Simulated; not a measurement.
A geometry optimisation was started from the structure below. PbH3, start shape: T-shaped.

```xyz
4

Pb    -0.4666     0.0000     0.0000
H     -0.4666     0.0000     1.8665
H     -0.4666     0.0000    -1.8665
H      1.3999     0.0000     0.0000
```
Charge 0, spin multiplicity 2.

Problem. Does this structure survive relaxation with Hartree-Fock/def2-TZVP with def2 ECPs, unrestricted as run, and what comes out?

Solution. After 5 energy evaluations the energy has fallen by 16.71 kJ/mol and the intended bonds are there, in a shape that is T-shaped. The end point (C2v): saddle of order 2, 827i, 456i cm⁻¹. The lowest imaginary mode moves mainly H2, H3. The symmetry of the start probably held the run here.
Followed downhill from there, the structure relaxes by a further 138.3 kJ/mol and now the bonds are those of the previous point, in a shape that is pyramidal, angles summing to 328° (now against before: H–Pb 1.76 against 1.82/2.03 Å; sorted bond angles differing by up to 67°, perhaps another electronic state). The end point (C3v): minimum.

Final distances Pb1–H2 1.765 Å, Pb1–H3 1.765 Å, Pb1–H4 1.765 Å; angles at Pb1 109, 109, 109°.

At the end point <S²> = 0.76. Spin–orbit coupling is left out, which matters for heavy atoms. At the first point: <S²> is 0.85 against 0.75 for a pure state. Bonds are judged by distance (1.2 times the sum of covalent radii, 1.32 for bridging hydrogen, 1.5 where pieces are held stiffly; atoms across a flat four-ring of two O, N, S or halogen bridges, and doubly bridged s-block atoms, are not joined).
